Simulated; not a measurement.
The same redistribution along the group F, Cl, Br.

Calculated with an electronic-structure code (gas phase, PBE0-D4/def2-TZVP geometries, no zero-point term in ΔE). CBS: MP2 limit from def2 TZ/QZ plus the TZ coupled-cluster correction, frozen cores. Functionals use def2-TZVPP. For Br outer-core shells are correlated without core-valence functions, which leaves a few kJ/mol of doubt a bond. Scalar relativity is left out up to krypton. Each species was taken in one conformer, which may not be the lowest. Close contacts that the SMILES don't draw, and that count in the energies: Cl···B 2.13 Å in `BC(C)Cl`; Br···B 2.28 Å in `BC(C)Br`.

| reaction | B2PLYP (kcal/mol) | ωB97X-V (kcal/mol) | PBE0-D4 (kcal/mol) | ωB97M-V (kcal/mol) |
| --- | --- | --- | --- | --- |
| `BC(F)[SiH3]` + `C[Si](N)(O)[SiH3]` → `N[Si](O)([SiH3])[SiH3]` + `BC(C)F` | 10.1 | 9.2 | 8.7 | 11.7 |
| `BC([SiH3])Cl` + `C[Si](N)(O)[SiH3]` → `N[Si](O)([SiH3])[SiH3]` + `BC(C)Cl` | 10.0 | 9.7 | 6.7 | 11.0 |
| `BC([SiH3])Br` + `C[Si](N)(O)[SiH3]` → `N[Si](O)([SiH3])[SiH3]` + `BC(C)Br` | 8.7 | 8.7 | 5.3 | 10.0 |

Task: Give the CCSD(T)/CBS values in the same order. (Best estimate.)

Result: the program gave: 9.9, 10.0, 8.6 kcal/mol.

Largest T1 diagnostic: 0.013, for `N[Si](O)([SiH3])[SiH3]`.

Wall-clock times of runs on species here (10 to 14 atoms): PBE0-D4/def2-TZVPP single point (8 runs), 1.9 to 7.5 s each on 2 to 4 threads, plus one NVIDIA H100 GPU for 2 of the runs; PBE0-D4/def2-TZVP vibrational analysis (4 runs), 99 s to 4.4 min each on 2 threads. They ran on various AMD EPYC, Arm Neoverse and Intel Xeon processors. The hosts and some GPUs were shared, and the program was a development build.
